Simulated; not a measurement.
One change: `CCB(F)Cl` becomes `C[CH2][In]([F])[Cl]`.

PBE0-D4/def2-TZVP geometries, multiplicity 1. Each molecule was computed in one conformer, which needn't be the lowest.

Elements past krypton have def2 core potentials.

```
                                                                                  property  `CCB(F)Cl`
                                                   HOMO–LUMO gap (ωB97M-V/def2-TZVPP) / eV       12.93
                                                     HOMO energy (ωB97M-V/def2-TZVPP) / eV      -11.27
                                                         LUMO energy (PBE/def2-TZVPP) / eV       -1.46
                                            zero-point energy (PBE0-D4/def2-TZVP) / kJ/mol       192.8
                                        size of the dipole moment (ωB97M-V/def2-TZVPP) / D        1.63
ideal-gas entropy at 298 K and 1 bar (rigid rotor, harmonic PBE0-D4/def2-TZVP) / J/(mol·K)         336
```

Task: Give the same properties after the change, and the shifts. (An estimate is asked.)

Result: Computed: 
```
                                                                                  property  `C[CH2][In]([F])[Cl]`  shift
                                                   HOMO–LUMO gap (ωB97M-V/def2-TZVPP) / eV                  10.64  -2.29
                                                     HOMO energy (ωB97M-V/def2-TZVPP) / eV                 -10.48   0.79
                                                         LUMO energy (PBE/def2-TZVPP) / eV                  -2.48  -1.02
                                            zero-point energy (PBE0-D4/def2-TZVP) / kJ/mol                  177.3  -15.5
                                        size of the dipole moment (ωB97M-V/def2-TZVPP) / D                   4.38   2.75
ideal-gas entropy at 298 K and 1 bar (rigid rotor, harmonic PBE0-D4/def2-TZVP) / J/(mol·K)                    396     60
```

With PBE0 the HOMO rises by 0.65 eV and the LUMO falls by 1.17 eV, so the gap narrows by about 1.82 eV. PBE moves the HOMO by 0.47 eV and ωB97M-V by 0.79 eV. Dipoles are sizes alone; their direction can turn. Modes under 60 cm⁻¹, often nearly free rotors, make the harmonic entropy too high.

Wall-clock times of runs on species here (10 atoms): PBE0-D4/def2-TZVPP single point (2 runs), 1.9 to 3.9 s each; B97M-V/def2-TZVPP single point (2 runs), 6 to 12 s each; wB97M-V/def2-TZVPP single point (2 runs), 7 to 14 s each; PBE0-D4/def2-TZVP relaxation (2 runs), 23 to 91 s each; PBE0-D4/def2-TZVP vibrational analysis (2 runs), 88 s to 3.2 min each. They ran on 4 threads of Arm Neoverse V2. The hosts were shared, so the times are rough. The program was a development build.
